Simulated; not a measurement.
Lv I, 116 electrons, occupied as [Rn] 5f14 6d10 7s2 7p4 (a chosen configuration; the ground configuration is not known). Calculated with a radial shooting solver on a logarithmic mesh with Libxc functionals: scalar-relativistic Kohn-Sham, LDA (Slater exchange, Perdew-Wang correlation), spin-polarised, spherical densities, point nucleus; open shells are filled with parallel spins first (spin-orbit coupling, left out, can overturn this in heavy ions).

Local quantities along the radius. ELF = 1/(1 + alpha^2) is the electron localisation function; alpha = (tau - tau_W)/tau_unif compares the Pauli kinetic energy density with that of the uniform gas (summed over spins); 4 pi r^2 rho is in e/bohr; s = |grad rho|/(2 (3 pi^2)^(1/3) rho^(4/3)) is the reduced gradient. tau is taken from the large components.

r (bohr)     ELF    alpha  4 pi r^2 rho       s
0.0007001  1.000  0.01164         67.14   1.158
0.0009642  1.000  0.01585         88.32   1.006
0.001328   0.999  0.02255         113.3  0.8970
0.001829   0.999  0.03399         140.4  0.8242
0.002518   0.997  0.05534         166.2  0.7851
0.003468   0.990  0.09946         184.7  0.7780
0.004776   0.961   0.2010         189.7  0.7985
0.006524   0.837   0.4419         178.8  0.8237
0.008985   0.516   0.9688         159.7  0.7750
0.01237    0.329    1.427         154.5  0.5409
0.01704    0.479    1.042         184.2  0.3107
0.02347    0.724   0.6179         232.9  0.3138
0.03232    0.724   0.6173         242.8  0.4349
0.0445     0.430    1.150         203.4  0.4600
0.06129    0.417    1.183         205.7  0.2186
0.0844     0.685   0.6774         246.5  0.2617
0.1162     0.498    1.003         200.1  0.4124
0.1601     0.415    1.188         174.6  0.1827
0.2204     0.698   0.6581         187.9  0.2960
0.3035     0.387    1.258         105.1  0.4991
0.418      0.502   0.9962         82.92  0.1932
0.5757     0.608   0.8030         71.22  0.3815
0.7928     0.434    1.141         38.82  0.4577
1.083      0.549   0.9062         23.60  0.4642
1.492      0.517   0.9666         12.36  0.6235
2.054      0.453    1.099         5.466  0.7753
2.829      0.511   0.9775         2.344  0.9499
3.895      0.506   0.9885        0.8475   1.466
5.364      0.231    1.826        0.1817   3.023
7.387      0.020    7.057       0.01691   8.265
10.17      0.000    59.60     0.0005275   31.81

On this mesh the ELF has minima near r = 0.012, 0.052, 0.14, 0.36, 0.79, 2.1 bohr, which separate the shells, and maxima near 0.028 (0.76), 0.084 (0.69), 0.22 (0.70), 0.49 (0.64), 1.3 (0.56), 3.3 (0.53).

Self-consistent cycle (total energy in hartree, residual of the potential): 1: -51885.40250, 2e+01; 2: -51887.48452, 1e+01; 3: -51882.29096, 2e+00; 4: -51881.05748, 2e-01; 5: -51881.02021, 2e-02; 6: -51881.02750, 2e-03; 7: -51881.02801, 5e-04; 8: -51881.02810, 3e-04; 9: -51881.02810, 1e-04; 10: -51881.02810, 2e-05; 11: -51881.02810, 1e-06; 12: -51881.02810, 3e-08; 13: -51881.02810, 1e-08.

Cost: the run behind this took 0.55 s of wall time on one thread of Arm Neoverse N1. The host was shared, so the time is rough.
